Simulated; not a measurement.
Results of a calculation; reference values are marked as such.
All-electron atom: Ac5+ in [Xe] 4f14 5d10 6p4 5f2 (not the ground configuration). Code: a radial shooting solver on a logarithmic mesh with Libxc functionals. Model: Dirac Kohn-Sham, PBEsol, spin-unpolarised, spherical densities, point nucleus; open shells fill j = l - 1/2 first.

Normalised radial functions P(r) = r R(r) (large component), r in bohr:

r,5p1/2,5p3/2
0.001359,0.0279,0.0045
0.002109,0.0431,0.0100
0.003275,0.0682,0.0219
0.005086,0.1095,0.0462
0.007896,0.1750,0.0932
0.01226,0.2676,0.1740
0.01904,0.3657,0.2861
0.02956,0.3868,0.3740
0.0459,0.1817,0.2897
0.07184,-0.2947,-0.1121
0.1115,-0.5420,-0.5141
0.1732,0.1113,-0.1301
0.2689,0.7960,0.7106
0.4176,-0.1810,0.1621
0.6483,-1.3624,-1.1727
1.007,-0.8852,-1.0363
1.563,-0.1663,-0.2618
2.427,-0.0072,-0.0168
3.768,0.0000,-0.0002
5.851,0.0000,0.0000

5p1/2: eigenvalue -253.38 eV, 3 radial nodes at r = 0.0555, 0.165, 0.397 bohr, <r> = 0.748 bohr, 90 % of the charge inside 1.07 bohr. 5p3/2: eigenvalue -210.60 eV, 3 radial nodes at r = 0.0651, 0.184, 0.439 bohr, <r> = 0.828 bohr, 90 % of the charge inside 1.18 bohr.

The run behind this took 0.22 s of wall time on one thread (processor not recorded).
